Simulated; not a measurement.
Reactions of C3H7B2Cl, SMILES `C=CB(C)BCl`.

Calculated with an electronic-structure code (gas phase, PBE0-D4/def2-TZVP geometries, no zero-point term in ΔE). CCSD(T)/CBS adds triple-zeta CCSD(T) − MP2 to the extrapolated MP2 energy (def2 sets, frozen cores). This one scheme is used for every species. DFT in def2-TZVPP. One conformer a species, not always the lowest. Close contacts that the SMILES don't draw, and that count in the energies: Cl···B 2.23 Å in `B/C(C)=C(/B)Cl`.

```json
{"reaction": "`C=CB(C)BCl` + SiH₄ → `C=CB(C)[SiH3]` + `BCl`", "CCSD(T)/CBS(def2) (kJ/mol)": "?"}
{"reaction": "`C=CB(C)BCl` + HCl → `C=CB(C)Cl` + `BCl`", "CCSD(T)/CBS(def2) (kJ/mol)": "-118"}
{"reaction": "`C=CB(C)BCl` → `B/C(C)=C(/B)Cl`", "CCSD(T)/CBS(def2) (kJ/mol)": "156"}
{"reaction": "`C=CB(C)BCl` + BH₃ → `BB(C)BCl` + `C=C`", "CCSD(T)/CBS(def2) (kJ/mol)": "12"}
{"reaction": "`C=CB(C)BCl` + `C=N` → `C=CB(C)C=N` + `BCl`", "CCSD(T)/CBS(def2) (kJ/mol)": "-23"}
{"reaction": "`C=CB(C)BCl` + `Cl[SiH]1C[SiH2]1` → `ClB[SiH]1C[SiH2]1` + `C=CB(C)Cl`", "CCSD(T)/CBS(def2) (kJ/mol)": "?"}
```

**Question.** Fill in the missing values. (Best estimate.)

**Answer.** Computed: `C=CB(C)BCl` + SiH₄ → `C=CB(C)[SiH3]` + `BCl`: +6.4 kJ/mol; `C=CB(C)BCl` + `Cl[SiH]1C[SiH2]1` → `ClB[SiH]1C[SiH2]1` + `C=CB(C)Cl`: -35.2 kJ/mol.

Largest T1 diagnostic: 0.015, for `ClB[SiH]1C[SiH2]1`.

Wall-clock times of runs on species here (2 to 14 atoms): PBE0-D4/def2-TZVPP single point (14 runs), 0.2 to 4.9 s each; CCSD(T)/def2-TZVPP single point (14 runs), 0.25 s to 15 min each. They ran on 2 to 4 threads of various AMD EPYC, Arm Neoverse and Intel Xeon processors (where recorded). Some hosts were shared with other jobs. The program was a development build.
